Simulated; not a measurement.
The structure below was handed to an optimiser as a first guess. F2H4OSi2, drawn as O[Si](F)(F)[SiH3].

```xyz
9

F     -1.1457    -1.9623    -0.5375
F     -1.5346     0.5896    -1.4947
Si     1.3130     0.0606    -0.0968
O     -1.6379     0.1128     1.2421
Si    -0.8830    -0.3243    -0.2361
H      1.8800    -0.7395     0.9988
H      1.5413     1.4887     0.1683
H      1.9564    -0.3143    -1.3647
H     -1.4894     1.0887     1.3206
```
Charge 0, spin multiplicity 1.

Where does a relaxation with PBE0/def2-TZVP, restricted take it?

After 25 energy evaluations the energy has fallen by 14.5 kcal/mol and the intended bonds are there. The end point (Cs): minimum.

Final geometry:
Bonds (Å): F1–Si5 1.592, F2–Si5 1.592, Si3–Si5 2.329, Si3–H6 1.485, Si3–H7 1.485, Si3–H8 1.485, O4–Si5 1.621, O4–H9 0.959; angles (°): Si5–Si3–H6 109.3, Si5–Si3–H7 109.4, Si5–Si3–H8 109.1, H6–Si3–H7 109.8, H6–Si3–H8 109.6, H7–Si3–H8 109.6, Si5–O4–H9 120.4, F1–Si5–F2 104.4, F1–Si5–Si3 111.4, F1–Si5–O4 110.0, F2–Si5–Si3 111.4, F2–Si5–O4 110.1, Si3–Si5–O4 109.4.

Another start of this set ends 23.7 kcal/mol lower at this level (F[SiH](F)O[SiH3]; C1). Bonds are judged by distance (1.2 times the sum of covalent radii, 1.32 for bridging hydrogen, 1.5 where pieces are held stiffly; atoms across a flat four-ring of two O, N, S or halogen bridges, and doubly bridged s-block atoms, are not joined).
